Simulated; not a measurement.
## Reading a saddle point

A first-order saddle point of CH$_{8}$AlO$_{2}$Si, doublet, PBE0-D4/def2-TZVP, with one imaginary mode of 849i cm⁻¹:

| atom | x (Å) | y (Å) | z (Å) |
| --- | --- | --- | --- |
| Al1 | -1.3574 | -0.0983 | 0.4960 |
| O2 | 0.0303 | 1.0379 | -0.1828 |
| Si3 | 1.2032 | 1.2166 | -1.3325 |
| C4 | -0.8477 | -1.9687 | 0.1787 |
| H5 | 0.0678 | 1.1521 | 0.9663 |
| O6 | -0.5177 | 0.6385 | 1.9875 |
| H7 | 1.4853 | 2.6611 | -1.5262 |
| H8 | 2.4491 | 0.5264 | -0.9112 |
| H9 | 0.6979 | 0.6238 | -2.5948 |
| H10 | -1.5324 | -2.6664 | 0.6673 |
| H11 | 0.1598 | -2.1522 | 0.5665 |
| H12 | -0.8511 | -2.2023 | -0.8905 |
| H13 | -0.9874 | 1.2315 | 2.5758 |

Program: an electronic-structure code. Basis: def2-TZVPP and def2-QZVPP. Cores are frozen in the correlated methods; orbitals are unrestricted. Extrapolation: Hartree–Fock as exp(−7.88 √X), correlation as X^−2.97.

Problem. Which contacts change along the imaginary mode, and what lies on either side? (Judge from chemistry; the calculation decides.)

Solution. The calculation gives: The step is CH₆AlOSi ([CH3][Al][O][SiH3]) + H₂O → CH₄AlO ([CH3][Al][OH]) + SiH₄O ([OH][SiH3]) (still joined by a long Al–O bond), with the molecules in contact on both sides. Shortening one way: Al1–O6, O2–H5; lengthening the same way: Al1–O2, H5–O6.
```
  pair  one side (Å)  saddle (Å)  other side (Å)
Al1–O6          2.04        1.86            1.76
 O2–H5          2.27        1.16            0.98
Al1–O2          1.74        1.92            2.04
 H5–O6          0.97        1.28            1.97
```

Problem. Which side is lower, and how far does the saddle lie above each? (To be estimated.)

Solution. Computed: The side with Al1–O2, H5–O6 short is lower by 27.1 kJ/mol; the saddle lies 51.3 kJ/mol above it and 24.2 kJ/mol above the other (CCSD(T) at an estimated basis limit (MP2 extrapolated from triple and quadruple zeta, plus CCSD(T) − MP2 in triple zeta); electronic energies).

T1 diagnostic: at most 0.013. ⟨S²⟩ of the unrestricted Hartree–Fock references: 0.75 (a pure state has 0.75).

Labels in which every atom is bracketed show which atoms are joined, not bond orders.

For scale, one of the runs: CCSD(T)/def2-TZVPP, 289 basis functions, launched by `dft run in.yaml --threads 4 --pin off --events-out ev --progress --plain --max-ram 46080MiB --backend cuda --devices 0, --max-vram 37GiB`. Hardware: 4 CPU threads of an AMD EPYC 7R13 and a share of one NVIDIA H100, shared host. Wall time 13 s; peak host memory 0.88 GiB.
